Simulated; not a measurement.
A nudged elastic band was laid between two geometries of C₂H₆GeO (10 atoms, charge 0, multiplicity 1).

All numbers below come from an electronic-structure code, RKS revPBE-D4/def2-SVP.

- movable images: 5
- climbing image: yes
- spring: 5.0 eV/Å²
- optimiser: quadratic models (default)
- start path: through a guess of the saddle point
- force threshold: 0.03 eV/Å
- iteration limit: 60
- end points: relaxed

Image 0:

```xyz
10
Properties=species:S:1:pos:R:3
Ge 0.006 1.479 0.149
C -0.576 -0.405 0.005
C 0.392 -1.492 -0.279
O -0.084 -1.274 1.051
H -0.342 2.256 -1.151
H -0.709 2.148 1.354
H 1.541 1.488 0.379
H -1.635 -0.585 -0.275
H 1.457 -1.249 -0.460
H 0.034 -2.418 -0.770
```

Image 6:

```xyz
10
Properties=species:S:1:pos:R:3
Ge 0.073 1.482 0.070
C -0.404 -0.363 -0.454
C 0.279 -1.533 0.149
O -1.023 -1.146 0.593
H -1.223 2.314 0.257
H 0.847 1.410 1.412
H 0.959 2.151 -1.019
H -0.858 -0.505 -1.457
H 1.104 -1.379 0.872
H 0.329 -2.482 -0.421
```

(1) Which bonds break or form, and what moves?

(2) What energy profile does the band end with?

(3) What is the geometry of the highest image?

(4) What are the harmonic wavenumbers there?

The band took 6 iterations and of the order of 120 core-seconds.

Answers

(1) No bond is made or broken. The dihedral H5–Ge1–C2–C3 goes from 102 to -137°. The two ends are copies of one structure, up to a mirror image or an exchange of like atoms.

(2) It converged. The highest image is number 3 of 0 to 6, 0.061 eV above the ends, which have the same energy within 2 meV. A vibrational analysis at the climbing image gives one clearly imaginary mode, 116i cm⁻¹: a first-order saddle point.

| image | path coordinate (Å) | energy (eV) | dihedral H5–Ge1–C2–C3 (°) |
| --- | --- | --- | --- |
| 0 | 0.00 | 0.000 | 102 |
| 1 | 0.66 | 0.015 | 122 |
| 2 | 1.31 | 0.047 | 142 |
| 3 | 1.97 | 0.061 | 161 |
| 4 | 2.63 | 0.045 | -179 |
| 5 | 3.30 | 0.015 | -158 |
| 6 | 3.96 | 0.000 | -137 |

(3) 
```xyz
10
Properties=species:S:1:pos:R:3
Ge 0.040 1.489 0.090
C -0.542 -0.383 -0.234
C 0.373 -1.533 -0.026
O -0.644 -1.233 0.929
H -0.919 2.470 -0.641
H 0.016 1.764 1.615
H 1.482 1.707 -0.448
H -1.364 -0.520 -0.966
H 1.417 -1.353 0.300
H 0.225 -2.459 -0.616
```

(4) 116i, 225, 245, 471, 550, 606, 796, 830, 851, 855, 892, 933, 1038, 1101, 1125, 1230, 1309, 1467, 2065, 2078, 2097, 2990, 3007, 3080 cm⁻¹.

The run took 62 s on 2 threads of Arm Neoverse V1, on a shared host, peak memory 0.14 GiB.
